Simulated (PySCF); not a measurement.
C₆H₁₀O₂S.
SMILES with atom numbers: `[CH3:1][CH2:2][O:3][C@@H:4]1[CH2:5][C:6](=[O:7])[CH2:8][S:9]1` (hydrogens: H10, H11, H12 on C1; H13, H14 on C2; H15 on C4; H16, H17 on C5; H18, H19 on C8)

Computed geometry: GFN2-xTB, gas phase.

**Question.** Give the optimised bond lengths and angles.

**Answer.** 
| bond | length (Å) | order |
| --- | --- | --- |
| C1–C2 | 1.525 | single |
| C2–O3 | 1.418 | single |
| O3–C4 | 1.385 | single |
| C4–C5 | 1.518 | single |
| C5–C6 | 1.514 | single |
| C6=O7 | 1.199 | double |
| C6–C8 | 1.513 | single |
| C8–S9 | 1.808 | single |
| C4–S9 | 1.853 | single |
| C1–H10, C1–H11, C1–H12 | 1.087 | single |
| C2–H13 | 1.098 | single |
| C2–H14 | 1.092 | single |
| C4–H15 | 1.095 | single |
| C5–H16 | 1.090 | single |
| C5–H17 | 1.092 | single |
| C8–H18 | 1.093 | single |
| C8–H19 | 1.089 | single |

Bonds in one row agree within 0.01 Å and their mean is given. Orders are formal, as drawn. A selection of angles:
| angle | degrees |
| --- | --- |
| C2–C1–H10 | 110.0 |
| C2–C1–H12 | 111.4 |
| H10–C1–H11 | 109.0 |
| H11–C1–H12 | 108.4 |
| C1–C2–O3 | 113.4 |
| C1–C2–H13 | 110.4 |
| C1–C2–H14 | 110.1 |
| O3–C2–H13 | 109.3 |
| O3–C2–H14 | 104.5 |
| H13–C2–H14 | 108.9 |
| C2–O3–C4 | 115.8 |
| O3–C4–C5 | 109.0 |
| O3–C4–S9 | 111.6 |
| O3–C4–H15 | 112.6 |
| C5–C4–S9 | 104.3 |
| C5–C4–H15 | 113.0 |
| S9–C4–H15 | 106.0 |
| C4–C5–C6 | 109.0 |
| C4–C5–H16 | 111.0 |
| C4–C5–H17 | 110.3 |
| C6–C5–H16 | 110.0 |
| C6–C5–H17 | 107.6 |
| H16–C5–H17 | 108.8 |
| C5–C6–O7 | 125.0 |
| C5–C6–C8 | 111.8 |
| O7–C6–C8 | 123.2 |
| C6–C8–S9 | 108.4 |
| C6–C8–H18 | 109.2 |
| C6–C8–H19 | 111.2 |
| S9–C8–H18 | 109.6 |
| S9–C8–H19 | 109.7 |
| H18–C8–H19 | 108.7 |
| C4–S9–C8 | 91.4 |

Torsions: C1–C2–O3–C4 78° (synclinal); C2–O3–C4–C5 -174° (antiperiplanar); O3–C4–C5–C6 -82° (synclinal); C4–C5–C6–O7 160° (antiperiplanar); C5–C6–C8–S9 -7° (synperiplanar); C6–C8–S9–C4 25° (synperiplanar); O3–C4–S9–C8 82° (synclinal).

S9 (sulfide sulfur) is bent (angle 91.4°). The 5-membered ring C4–C5–C6–C8–S9 has internal angles of 91.4° to 111.8° (sum 525°, against 540° for a flat polygon); it is puckered, 0.19 Å rms from its mean plane, widest ring torsion 37°. Of the pairs four or more bonds apart, S9···H13 is among the closest relative to their van der Waals radii: 2.73 Å, 91 % of the sum of Bondi's values. The 2 C–S bonds span 1.808 Å (C8–S9, drawn single) to 1.853 Å (C4–S9, drawn single), a spread of 0.045 Å. The C–O distances run from 1.199 Å (C6=O7, drawn double) to 1.418 Å (C2–O3, drawn single), a spread of 0.219 Å.

Point group: C1 (no symmetry element, even within 0.4 Å). Whether it is a minimum is left open (no frequencies). One conformer, not necessarily the lowest.

Run time: the PBE0/pcSseg-1 NMR shielding run behind this (19 atoms in its input) took 39 s on one thread (processor not recorded).
